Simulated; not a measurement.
The numbers below are computed, except where a source is named.
Species: Tm XIX. Configuration: [Kr] 4d10 4f5. Level of theory: scalar-relativistic Kohn-Sham, exchange-only r2SCAN, spin-polarised, spherical densities, finite nucleus; open shells are filled with parallel spins first (spin-orbit coupling, left out, can overturn this in heavy ions); meta-GGA in the generalised Kohn-Sham scheme; Fermi nuclear charge, rms radius 5.2256 fm (a radial shooting solver on a logarithmic mesh with Libxc functionals).

Normalised radial functions P(r) = r R(r), r in bohr:

r           4s up    4d up  4d down
0.002731   0.2725   0.0002   0.0002
0.003104   0.2952   0.0003   0.0003
0.003556   0.3197   0.0004   0.0004
0.004042   0.3428   0.0006   0.0006
0.00463    0.3666   0.0009   0.0009
0.005263   0.3875   0.0013   0.0013
0.006029   0.4070   0.0018   0.0018
0.006853   0.4215   0.0026   0.0026
0.007851   0.4312   0.0037   0.0037
0.008923   0.4331   0.0052   0.0052
0.01022    0.4254   0.0075   0.0075
0.01162    0.4067   0.0106   0.0105
0.01321    0.3747   0.0147   0.0147
0.01513    0.3240   0.0209   0.0208
0.0172     0.2588   0.0290   0.0289
0.0197     0.1697   0.0407   0.0405
0.02239    0.0675   0.0557   0.0554
0.02565   -0.0587   0.0770   0.0767
0.02916   -0.1897   0.1036   0.1032
0.0334    -0.3343   0.1405   0.1399
0.03796   -0.4650   0.1850   0.1841
0.04349   -0.5837   0.2443   0.2432
0.04943   -0.6603   0.3125   0.3111
0.05664   -0.6857   0.3985   0.3966
0.06437   -0.6412   0.4909   0.4886
0.07375   -0.5098   0.5975   0.5946
0.08382   -0.3053   0.6996   0.6961
0.09603   -0.0150   0.7992   0.7951
0.1091     0.2987   0.8713   0.8666
0.125      0.6266   0.9072   0.9018
0.1421     0.8734   0.8848   0.8790
0.1628     1.0057   0.7834   0.7773
0.1851     0.9598   0.6036   0.5976
0.2103     0.7273   0.3408   0.3352
0.241      0.2932  -0.0163  -0.0207
0.2739    -0.2343  -0.3986  -0.4010
0.3138    -0.8230  -0.8096  -0.8100
0.3566    -1.2991  -1.1518  -1.1497
0.4086    -1.6251  -1.4159  -1.4125
0.4643    -1.7153  -1.5360  -1.5326
0.532     -1.5898  -1.5149  -1.5128
0.6046    -1.3208  -1.3704  -1.3707
0.6927    -0.9639  -1.1245  -1.1271
0.7873    -0.6387  -0.8535  -0.8578
0.902     -0.3616  -0.5747  -0.5799
1.025     -0.1849  -0.3561  -0.3612
1.175     -0.0773  -0.1887  -0.1928
1.335     -0.0288  -0.0908  -0.0935
1.529     -0.0082  -0.0355  -0.0369
1.738     -0.0020  -0.0123  -0.0130
1.991     -0.0004  -0.0032  -0.0035
2.263     -0.0001  -0.0007  -0.0008
2.593     0.0000  -0.0001  -0.0001
2.947     0.0000  0.0000  0.0000

4s up: eigenvalue -893.09 eV, 3 radial nodes at r = 0.0241, 0.0966, 0.259 bohr, <r> = 0.486 bohr, 90 % of the charge inside 0.693 bohr. 4d up: eigenvalue -607.30 eV, 1 radial node at r = 0.240 bohr, <r> = 0.533 bohr, 90 % of the charge inside 0.786 bohr. 4d down: eigenvalue -598.15 eV, 1 radial node at r = 0.239 bohr, <r> = 0.534 bohr, 90 % of the charge inside 0.789 bohr.

Timing: the run behind this needed 0.18 s of wall time on one thread (processor not recorded).
